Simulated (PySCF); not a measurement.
**Functional benchmark on one molecule**

Molecule: SMILES Nc1ccccc1Br, C6H6BrN.

Bonds (- single, = double, # triple, : aromatic): N1-C2 1.369 Å, C2:C3 1.408 Å, C3:C4 1.388 Å, C4:C5 1.395 Å, C5:C6 1.392 Å, C6:C7 1.391 Å, C7-Br8 1.895 Å, C7:C2 1.410 Å. N1 carries H9, H10; C3 carries H11; C4 carries H12; C5 carries H13; C6 carries H14.

Geometry PBE0-D3(BJ)/def2-SVP throughout; GIAO in PySCF, gas phase, one conformer, non-relativistic; equivalent atoms averaged; basis pcSseg-1.

Reference values (measured; solution, DMSO-d6; Viesser, Ducati, Tormena, Autschbach, PCCP 2018 (ESI)): δ(C7) = 107.4 ppm. Computed shifts are taken against TMS, calculated as an isolated molecule at each level.

Task: How do the functionals PBE, KT2, B97-D, PBE0, B97-2, BHandHLYP, CAM-B3LYP, wB97X-D, LC-wPBE perform against the reference? Times are CPU seconds on 1 thread of an Arm Neoverse V2, shared host; the GGAs took longer than the global hybrids here, which isn't the general rule, and the cause wasn't traced.

Result: 
| functional | kind | C7 | abs. error C | core-s |
| --- | --- | --- | --- | --- |
| PBE | GGA | 121.6 | 14.2 | 30 |
| KT2 | GGA | 113.6 | 6.2 | 32 |
| B97-D | GGA | 119.3 | 11.9 | 32 |
| PBE0 | global hybrid | 121.8 | 14.4 | 23 |
| B97-2 | global hybrid | 119.8 | 12.4 | 22 |
| BHandHLYP | global hybrid | 123.6 | 16.2 | 21 |
| CAM-B3LYP | range-separated hybrid | 124.5 | 17.1 | 41 |
| wB97X-D | range-separated hybrid | 121.2 | 13.8 | 38 |
| LC-wPBE | range-separated hybrid | 121.9 | 14.5 | 41 |

For $^{13}$C the closest is KT2 (6.2 ppm) and the furthest CAM-B3LYP (17.1 ppm). One molecule is a small sample, and vibrational and solvent effects are absent from the calculation.

Relativistic effects, spin–orbit coupling among them, are left out; they matter for Br and for the light atoms bonded to it.
